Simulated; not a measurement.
U+, 91 electrons, occupied as [Rn] 5f3 7s2.

Calculated with a radial shooting solver on a logarithmic mesh with Libxc functionals: scalar-relativistic Kohn-Sham, BLYP, spin-unpolarised, spherical densities, point nucleus.

Energy parts (eV):
part                       energy
total                  -761378.29
kinetic                 896726.56
electron-nucleus      -1927864.04
Hartree                 282626.29
exchange-correlation    -12867.10

Orbitals (lengths in bohr, moments of r in powers of bohr; r(max) is where P^2 peaks):
orbital  occ.  eigenvalue (eV)      <r>    r(max)      <r^2>       <r^4>
1s          2        -116127.8  0.01363  0.008112  0.0002612   1.951e-07
2s          2        -21718.82  0.05726   0.04826   0.003904  0.00002673
2p          6        -18032.05  0.05340   0.04127   0.003496  0.00002441
3s          2        -5488.691   0.1478    0.1366    0.02501   0.0009437
3p          6        -4465.903   0.1521    0.1395    0.02685    0.001128
3d         10        -3581.852   0.1383    0.1140    0.02236   0.0008711
4s          2        -1403.761   0.3201    0.3042     0.1156     0.01910
4p          6        -1069.881   0.3450    0.3254     0.1351     0.02659
4d         10        -734.9249   0.3581    0.3285     0.1475     0.03347
4f         14        -379.8458   0.3546    0.2854     0.1473     0.03874
5s          2        -317.4434   0.6667    0.6327     0.4966      0.3457
5p          6        -214.2912   0.7513    0.7035     0.6333      0.5729
5d         10        -106.0692   0.8835    0.7964     0.8865       1.190
5f          3         -10.4174    1.462     1.062      2.656       16.14
6s          2         -55.0874    1.468     1.347      2.406       8.297
6p          6         -30.3108    1.809     1.610      3.678       20.16
7s          2          -9.8238    3.692     3.285      15.24       339.6

The highest occupied level is 7s at -9.824 eV. The density falls to 0.001 e/bohr^3 at r = 4.98 bohr. For comparison, the ionisation energy in NIST's Atomic Spectra Database is 11.6 eV (measured). In exact Kohn-Sham theory the highest level is minus the ionisation energy, but local and semilocal functionals leave it too shallow, through self-interaction and a potential that decays too fast; potentials with the right tail come closer. Summed over all electrons, <r^2> = 84.02 bohr^2, which gives a Langevin (diamagnetic) susceptibility term of -66.5 x 10^-6 cm^3/mol.

Beside tabulated values, note that spin-unpolarised runs miss the spin-polarisation part of the exchange energy of open shells, and scalar-relativistic runs lack spin-orbit coupling.

Run time: the calculation behind this took 0.2 s (wall time) on one thread (processor not recorded).
